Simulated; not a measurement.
Program: an electronic-structure code. Geometries: PBE0-D4/def2-TZVP. ΔE: electronic, gas phase. CBS: MP2 limit from def2 TZ/QZ plus the TZ coupled-cluster correction, frozen cores. This one scheme is used for every species, atoms too. For atomizations the MP2-based limit and the directly extrapolated one differ by several kJ/mol either way, and by 10 to 25 for some Ge, Se and Sn compounds, so smaller differences from it don't rank the levels. DFT in def2-TZVPP. HSE06 is defined as in plane-wave codes. No spin–orbit coupling; open shells (•) take unrestricted orbitals. Spin–orbit coupling would lower the free atoms: a little for B, O, Si. Scalar relativity is left out up to krypton. One conformer a species, not always the lowest.

Consider the atomization: `[OH][Zn][NH]B[SiH3]` → B• + 6 H• + N• + O• + Si• + Zn (atom).

Q: What is ΔE at CCSD(T)/CBS? (An estimate is asked.)

A: The calculation gave: +835.4 kcal/mol.

Q: What do these levels give: LDA (SPW92), r2SCAN-D4, HSE06-D4, CAM-B3LYP-D4, B2PLYP, PBE, revPBE, HF/def2-SVP, MP2/def2-TZVPP, HF/def2-QZVPP, SCS-MP2/def2-QZVPP, HF/CBS(def2)? (Estimate.)

A: Computed: LDA (SPW92) 955.8, r2SCAN-D4 839.1, HSE06-D4 830.5, CAM-B3LYP-D4 840.0, B2PLYP 824.5, PBE 839.3, revPBE 807.3, HF/def2-SVP 591.4, MP2/def2-TZVPP 825.4, HF/def2-QZVPP 594.3, SCS-MP2/def2-QZVPP 840.9, HF/CBS(def2) 594.8 kcal/mol.

Q: What do rigid-rotor, harmonic-oscillator terms from PBE0-D4/def2-TZVP frequencies (298.15 K, 1 bar) make of the CCSD(T)/CBS value? (Best estimate.)

A: Computed: ΔZPE = -42.0 kcal/mol, ΔH = +803.7 kcal/mol, ΔS = 1106 J/(mol·K), ΔG = +724.9 kcal/mol. Open shells count their whole term as degenerate.

Largest T1 diagnostic among the species: 0.017.

From r2SCAN to r2SCAN0 (25 % exact exchange), in def2-TZVPP and without D4, ΔE moves by −15.6 kcal/mol: exact exchange takes away binding that semilocal exchange gives to molecules. The D4 term adds +9.0 kcal/mol with B3LYP and +4.7 kcal/mol with PBE0; it sums over pairs of atoms, weighted by their polarisabilities, and B3LYP, whose exchange is more repulsive, gets the larger term. At CCSD(T), def2-SVP lies −57.9 kcal/mol from the extrapolated value and def2-TZVPP −24.4 kcal/mol: correlation converges slowly with the basis, and small sets miss more of it in the bonded molecule than in its fragments.

B3LYP here is the variant with VWN-RPA as its local correlation; programs differ in this.

Wall-clock times of runs on species here (11 atoms): PBE0-D4/def2-TZVPP single point, 8 s; CAM-B3LYP-D4/def2-TZVPP single point, 9.5 s; r2SCAN-D4/def2-TZVPP single point, 10 s; B3LYP-D4/def2-TZVPP single point, 13 s; PBE0-D4/def2-TZVP relaxation, 1.8 min; PBE0-D4/def2-TZVP vibrational analysis, 5.6 min. They ran on 4 threads of Arm Neoverse N1. The hosts were shared, so the times are rough. The program was a development build.
